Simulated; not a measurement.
Results of a calculation; reference values are marked as such.
All-electron atom: K III in [He] 2s2 2p5 3s2 3p5 4p1 (not the ground configuration).

Code: a radial shooting solver on a logarithmic mesh with Libxc functionals. Model: scalar-relativistic Kohn-Sham, LDA (Slater exchange, Perdew-Wang correlation), spin-polarised, spherical densities, point nucleus; open shells are filled with parallel spins first.

Energy parts (eV):
part                      energy
total                 -15996.588
kinetic                16085.608
electron-nucleus      -37400.570
Hartree                 6125.007
exchange-correlation    -806.633

Orbitals (lengths in bohr, moments of r in powers of bohr; r(max) is where P^2 peaks; r(90%) holds 90 % of the orbital's charge):
orbital  occ.  eigenvalue (eV)      <r^4>  r(90%)      <r>   r(max)
1s up       1        -3594.046  0.0002025   0.145  0.08122  0.05315
1s down     1        -3590.704  0.0002020   0.145  0.08117  0.05313
2s up       1        -414.9358    0.05208   0.593   0.3812   0.3150
2s down     1        -410.1443    0.05270   0.594   0.3822   0.3156
2p up       3        -346.1532    0.04241   0.561   0.3408   0.2576
2p down     2        -340.5880    0.04325   0.564   0.3423   0.2584
3s up       1         -68.9280      3.773    1.72    1.158    1.011
3s down     1         -67.0675      3.880    1.74    1.166    1.017
3p up       3         -51.2057      5.308    1.88    1.231    1.045
3p down     2         -49.3968      5.507    1.90    1.243    1.054
3d up       0         -24.8115      14.06    2.39    1.449    1.069
3d down     0         -23.2704      14.87    2.42    1.471    1.089
4s up       0         -18.1393      165.7    4.44    3.079    2.799
4s down     0         -16.8514      176.5    4.51    3.111    2.803
4p up       1         -14.1422      276.0    5.05    3.489    3.177
4p down     0         -12.9097      313.2    5.22    3.577    3.215
5p up       0          -6.0294       4032    9.80    6.901    6.772
5p down     0          -5.7054       4790    10.2    7.210    7.072
4f up       0          -5.2607       1973    8.29    5.622    4.897
4f down     0          -4.6937       2999    9.22    6.242    5.473

The highest occupied level is 4p up at -14.142 eV. The configuration is held as typed, so some empty levels lie below it. Spin moment in Bohr magnetons: 3. The density falls to 0.001 e/bohr^3 at r = 4.31 bohr.

Run time: the calculation behind this took 0.1 s (wall time) on one thread (processor not recorded).
